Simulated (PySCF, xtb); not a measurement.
CH₄ClInO₂, SMILES C[O][In]([OH])[Cl].

xtb with GFN2-xTB at its own geometry gives an orbital gap of 2.55 eV and a dipole moment of 0.96 D.

Geometry optimised at B3LYP-D3(BJ)/def2-SVP. The def2 effective core potentials stand for the cores of In; spin–orbit coupling is left out. One conformer was computed; it need not be the lowest.

Problem. What does PBE/def2-TZVP in PySCF give? (The exact figures need the calculation; the answer reports its results.)

Solution. gap 3.15 eV (levels -6.50 and -3.34 eV), dipole 1.47 D.
